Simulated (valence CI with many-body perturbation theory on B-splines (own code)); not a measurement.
Sensitivity of CI+MBPT for Ts52+

Calculated by valence CI with perturbative core correlation (CI+MBPT): five valence electrons over a frozen Dirac-Fock core [Kr] 4d10 4f14, radial functions for each j: 6 s, 6 p, 5 d, 3 f, 1 g, with the one-electron correlation potential Σ1, the two-electron term Σ2, the three-electron term Σ3, Breit, model QED; selected CI, second order for the rest, scaled by the run's own slope (own B-spline code, finite nucleus).

The last digits are not significant, and no measured levels were compared; by estimate large intervals hold to a few tenths of a per cent, small ones and those within an open d or f shell to about a per cent. The list stops below the first excitations out of the core. The start configuration was taken from a lighter ion of the sequence.

The reference run has the lowest level (5s^2 5p1/2^2 5p3/2) J=3/2 and an ionisation energy of 2349.17 eV. Its largest variational space holds 9994 state functions.

Levels are named by their leading jj configuration (3d3/2^4 stands for four electrons in 3d with j = 3/2), which in mixed levels can hold well under half, so a name can repeat and another be missing.

Changed runs:
A. shift of the energy in Σ1 (hartree) 0 → 36.1
B. size limit of the variational space 10000 → 1500; lowest core n in screening and Σ2 2 → 3
C. factor on the speed of light 1 → 100; QED terms on → off
D. scale of Σ1 1 → 0 (bad on purpose)

Excitation energies of the reference run in cm⁻¹, and shifts in cm⁻¹:

```tsv
Level	Reference	A	B	D
(5s^2 5p1/2^2 5d3/2) J=3/2	1507360	-0.7	+2.2	-787
(5s^2 5p1/2^2 5d5/2) J=5/2	2031670	-1.5	+6.3	-2658
(5s^2 5p1/2 5p3/2^2) J=3/2	2898450	+1835	+9.0	-11081
(5s^2 5p1/2 5p3/2^2) J=5/2	2934230	+1832	+6.4	-11065
(5s^2 5p1/2 5p3/2^2) J=1/2	2988620	+1833	+16	-11093
Ionisation energy (eV)	2349.17	-0.007	+0.0028	-2.38
```

Run C ends with another lowest level, (5s^2 5p1/2 5p3/2^2) J=3/2, and an ionisation energy of 2291.02 eV.

Time and hardware: 5 timed runs behind this took 84 s to 2.1 min of wall time each (median 1.8 min), on one thread of Arm Neoverse N1. The hosts were shared, so the times are rough.
